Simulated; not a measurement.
`C=C[Si]([SiH3])(Br)Br`. The species carries charge 0 and has multiplicity 1.

```xyz
12

C    -0.2444    1.2132   -2.0462
C     0.4943    0.8801   -0.9928
Si   -0.1782    0.4197    0.6670
Si    0.1982   -1.7978    1.2934
Br   -2.3734    0.7828    0.7064
Br    0.8079    1.7151    2.1896
H     0.2053    1.4545   -3.0048
H    -1.3274    1.2642   -1.9906
H     1.5785    0.8492   -1.0943
H    -0.3158   -2.0031    2.6709
H    -0.5039   -2.7037    0.3471
H     1.6589   -2.0742    1.2543
```

Q: What are the harmonic wavenumbers in cm⁻¹ at PBE0-D4/def2-TZVP (finite differences of forces, unscaled)? (An estimate is asked.)

A: the program gave: 63, 81, 95, 112, 123, 134, 176, 290, 351, 443, 472, 500, 537, 583, 708, 863, 930, 932, 1010, 1014, 1029, 1284, 1437, 1668, 2219, 2233, 2243, 3135, 3147, 3227.

Q: Is this a minimum?

A: Yes, all 30 modes are real.

Q: Give the ideal-gas thermochemistry at 298.15 K and 1 bar (rigid rotor, harmonic oscillator; point group C1, symmetry number 1).

A: Zero-point energy 185.7 kJ/mol; H(298) − E = 214.7 kJ/mol; entropy 434.2 J/(mol·K), of which translation 177.5, rotation 130.1, vibration 126.5; G(298) − E = 85.3 kJ/mol. Modes under 100 cm⁻¹ are hindered rotations or soft bends, so the harmonic entropy is rough.

Q: And at 400, 500, 600, 800 and 1000 K?

A: 
```tsv
T (K)	H − E (kJ/mol)	S (J/mol/K)	G − E (kJ/mol)
400	230.6	479.9	38.7
500	248.1	518.9	-11.3
600	267.2	553.6	-65.0
800	308.7	613.2	-181.9
1000	353.7	663.4	-309.6
```

Q: Rotational constants (cm⁻¹)?

A: 0.03276, 0.0216, 0.02017.

Wall-clock times of runs on this molecule (12 atoms): PBE0-D4/def2-TZVP relaxation, 40 s; PBE0-D4/def2-TZVP vibrational analysis, 5.1 min. They ran on one NVIDIA H100 GPU, with 2 threads (processor not recorded). Some GPUs were shared, and the program was a development build.
